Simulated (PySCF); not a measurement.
Al(Cl)(Me)(OSiH3) (CH6AlClOSi), SMILES [CH3][Al]([O][SiH3])[Cl].

Geometry optimised at B3LYP-D3(BJ)/def2-SVP. The structure was generated by enumeration; whether it is a known compound was not checked. The values are those of a single conformer.

Two levels are set side by side: TDDFT-PBE/def2-SVPD (PySCF) and TDDFT-B3LYP/def2-SVPD (PySCF). Vertical, same geometry. The lowest singlet is HOMO→LUMO 96 % with PBE and HOMO→LUMO 88 % with the other functional; states are paired by order. Differences are taken from unrounded values.

```tsv
quantity	TDDFT-B3LYP
lowest singlet excitation (eV)	6.53
lowest triplet excitation (TDA) (eV)	6.19
first bright state (f over 0.05) (eV)	6.77
its oscillator strength	0.13
```

Task: What does TDDFT-PBE give, and how far is it from TDDFT-B3LYP? (An estimate is asked for; the answer gives what the named calculation found.)

Result: 
| quantity | TDDFT-PBE | TDDFT-PBE minus TDDFT-B3LYP |
|---|---|---|
| lowest singlet excitation (eV) | 5.82 | -0.71 |
| lowest triplet excitation (TDA) (eV) | 5.62 | -0.57 |
| first bright state (f over 0.05) (eV) | 6.20 | -0.57 |
| its oscillator strength | 0.07 | -0.06 |

A lower first singlet is the usual sign of a functional without exact exchange. Differences between two approximate levels are no errors against the true value.

Rough cost on one machine, each run with all the roots and properties that it gave: TDDFT-B3LYP against TDDFT-PBE about 3 times.
